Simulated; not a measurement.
```yaml
crystal:
  periodic: [false, false, false]
  atoms:
    - {symbol: C, position_ang: [-0.678839, -1.836027, 1.925217]}
    - {symbol: O, position_ang: [-0.338318, -0.908894, 0.953807]}
    - {symbol: Zr, position_ang: [0.139988, 0.380118, -0.398400]}
    - {symbol: N, position_ang: [1.095427, -0.507660, -1.978735]}
    - {symbol: N, position_ang: [1.396132, 1.818139, 0.344913]}
    - {symbol: N, position_ang: [-1.512703, 1.336446, -1.141649]}
    - {symbol: H, position_ang: [-0.110195, -2.764216, 1.795013]}
    - {symbol: H, position_ang: [-1.746124, -2.081081, 1.873390]}
    - {symbol: H, position_ang: [-0.467906, -1.445893, 2.927784]}
    - {symbol: H, position_ang: [1.946489, -0.167821, -2.404335]}
    - {symbol: H, position_ang: [0.877000, -1.411218, -2.376185]}
    - {symbol: H, position_ang: [2.142455, 1.671209, 1.010879]}
    - {symbol: H, position_ang: [1.284663, 2.812317, 0.203044]}
    - {symbol: H, position_ang: [-1.703394, 1.482132, -2.123162]}
    - {symbol: H, position_ang: [-2.324673, 1.622460, -0.611570]}
basis:
  gaussian: {orbitals: def2-SVP, point_charges: [{charge: 1.00, position_ang: [6.157, 0.852, 0.409]}]}
hamiltonian: {xc: {name: revPBE}}
scf: {lower_state_search: off}
output: {forces: true}
```

```sh
$ dft run in.yaml --threads 4 --pin off --events-out ev --progress --plain --max-ram 11315MiB
```

Shortened log:

```
Functional definition: revPBE
1617 factors; their error is unknown
mean field evaluation 1: about -8948.7316 eV, gradient 1.2e2 eV
mean field evaluation 2: about -8772.0928 eV, gradient 2.8e2 eV
mean field evaluation 4: about -8976.4919 eV, gradient 3.4e1 eV
mean field evaluation 8: about -8978.7624 eV, gradient 5.5e-1 eV
mean field evaluation 16: about -8978.7063 eV, gradient 1.0e-3 eV
mean field -8978.70629961 eV, -329.9613705248 hartree, gradient 1.5e-6 eV, S^2 0.000000; 0 other end points of the search recorded, 0 dependent functions left out
reference -8978.70642178 eV, -329.9613750147 hartree; 28, 28 occupied and 118, 118 virtual orbitals, 1617 factors
Total energy: -8978.70642178 eV, -329.9613750147 hartree
Atom 0 at    -0.678839    -1.836027     1.925217 Å, force    -0.034056     0.040460    -0.048037 eV/Å
Atom 1 at    -0.338318    -0.908894     0.953807 Å, force     0.182982     0.153756    -0.110676 eV/Å
Atom 2 at     0.139988     0.380118    -0.398400 Å, force    -0.659326    -0.073557    -0.229572 eV/Å
Atom 3 at     1.095427    -0.507660    -1.978735 Å, force    -0.046233     0.234097     0.393041 eV/Å
Atom 4 at     1.396132     1.818139     0.344913 Å, force     0.233986    -0.207363    -0.298816 eV/Å
Atom 5 at    -1.512703     1.336446    -1.141649 Å, force     0.695553    -0.179331     0.264681 eV/Å
Atom 6 at    -0.110195    -2.764216     1.795013 Å, force     0.278492    -0.555834    -0.026116 eV/Å
Atom 7 at    -1.746124    -2.081081     1.873390 Å, force    -0.562648    -0.172756     0.024408 eV/Å
Atom 8 at    -0.467906    -1.445893     2.927784 Å, force     0.081908     0.164254     0.590509 eV/Å
Atom 9 at     1.946489    -0.167821    -2.404335 Å, force     0.529847     0.193147    -0.455117 eV/Å
Atom 10 at     0.877000    -1.411218    -2.376185 Å, force    -0.142969    -0.650720    -0.339796 eV/Å
Atom 11 at     2.142455     1.671209     1.010879 Å, force     0.408763     0.004302     0.628669 eV/Å
Atom 12 at     1.284663     2.812317     0.203044 Å, force    -0.078124     0.737942    -0.017150 eV/Å
Atom 13 at    -1.703394     1.482132    -2.123162 Å, force    -0.205083     0.117694    -0.707230 eV/Å
Atom 14 at    -2.324673     1.622460    -0.611570 Å, force    -0.629179     0.197853     0.356420 eV/Å
Dipole moment:    -0.301714    -0.097695     0.028178 e Å
Checks for a lower state left out: stability, starts, cluster_reference, orbital_swaps, neighbouring_geometries, increment
```

It took 1.4 s on 4 threads of an Arm Neoverse V2 on a shared host, with 0.18 GiB of host memory at the peak.
